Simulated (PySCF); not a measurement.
Isomers of C5H5NO and their computed core-level spectra.

Computed with delta-SCF UKS SCAN, pcX-2 on the ionised atom, pcseg-1 elsewhere, spin-free X2C in PySCF 2.14.0. Geometries: GFN2-xTB; isolated species, one conformer each.

Line lists (1s up to Mg, 2p3/2 beyond; areas count atoms within a level, one atom standing for each set equivalent by bonding):
1. C 1s: 291.34 (area 1), 292.05 (area 1), 292.32 (area 1), 292.85 (area 1), 292.86 (area 1) eV; N 1s: 404.94 eV; O 1s: 538.91 eV
2. C 1s: 290.44 (area 2), 291.26 (area 2), 292.71 (area 1) eV; N 1s: 404.29 eV; O 1s: 539.85 eV
3. C 1s: 290.65 (area 1), 290.72 (area 1), 290.95 (area 1), 291.14 (area 1), 292.38 (area 1) eV; N 1s: 404.64 eV; O 1s: 539.71 eV
4. C 1s: 290.32 (area 1), 290.48 (area 1), 290.93 (area 1), 291.31 (area 1), 293.01 (area 1) eV; N 1s: 404.58 eV; O 1s: 539.40 eV
5. C 1s: 290.76 (area 1), 290.85 (area 1), 290.91 (area 1), 290.98 (area 1), 293.66 (area 1) eV; N 1s: 405.75 eV; O 1s: 536.63 eV
6. C 1s: 290.32 (area 1), 291.30 (area 1), 291.35 (area 1), 291.37 (area 1), 291.60 (area 1) eV; N 1s: 405.24 eV; O 1s: 540.03 eV

Structures:
A. `Oc1ccccn1`
B. `C=Nc1ccoc1`
C. `O=C(C=C=C=C)N`
D. `N#CC1=CCOC1`
E. `Oc1ccncc1`
F. `Oc1cccnc1`

Which list belongs to which compound?

- 1 = D: another candidate has the same counts of sites, so positions decide. C 1s: 291.34 alkene CH carbon, 292.05 fully substituted alkene carbon, 292.32 nitrile carbon, 292.85 sp3 carbon bound to oxygen, 292.86 sp3 carbon bound to oxygen; N 1s: 404.94 nitrile nitrogen; O 1s: 538.91 cyclic ether oxygen.
- 2 = E: no other candidate has these counts of sites. C 1s: 290.44 aromatic CH carbon (×2), 291.26 aromatic CH next to a ring nitrogen (×2), 292.71 aromatic carbon bearing oxygen; N 1s: 404.29 pyridine-type nitrogen; O 1s: 539.85 phenol-type oxygen.
- 3 = F: another candidate has the same counts of sites, so positions decide. C 1s: 290.65 aromatic CH carbon, 290.72 aromatic CH carbon, 290.95 aromatic CH next to a ring nitrogen, 291.14 aromatic CH next to a ring nitrogen, 292.38 aromatic carbon bearing oxygen; N 1s: 404.64 pyridine-type nitrogen; O 1s: 539.71 phenol-type oxygen.
- 4 = A: another candidate has the same counts of sites, so positions decide. C 1s: 290.32 aromatic CH carbon, 290.48 aromatic CH carbon, 290.93 aromatic CH carbon, 291.31 aromatic CH next to a ring nitrogen, 293.01 aromatic carbon bearing oxygen; N 1s: 404.58 pyridine-type nitrogen; O 1s: 539.40 phenol-type oxygen.
- 5 = C: another candidate has the same counts of sites, so positions decide. C 1s: 290.76 outer carbon of cumulated double bonds, 290.85 outer carbon of cumulated double bonds, 290.91 central carbon of cumulated double bonds, 290.98 central carbon of cumulated double bonds, 293.66 amide carbonyl carbon; N 1s: 405.75 amide nitrogen; O 1s: 536.63 amide oxygen.
- 6 = B: another candidate has the same counts of sites, so positions decide. C 1s: 290.32 aromatic CH carbon, 291.30 aromatic carbon bearing nitrogen, 291.35 imine carbon, 291.37 aromatic CH next to a ring oxygen, 291.60 aromatic CH next to a ring oxygen; N 1s: 405.24 imine nitrogen; O 1s: 540.03 furan-type oxygen.

6 of these hole states are spin-contaminated (⟨S²⟩ up to 0.99, against 0.75; counted from 0.85) and less certain.

Cost: 6 timed runs behind this (inputs of 12 atoms) needed 80 s to 2.5 min of wall time each (median 84 s), on one thread of Arm Neoverse N1 (where recorded). Some hosts were shared, so the times are rough.
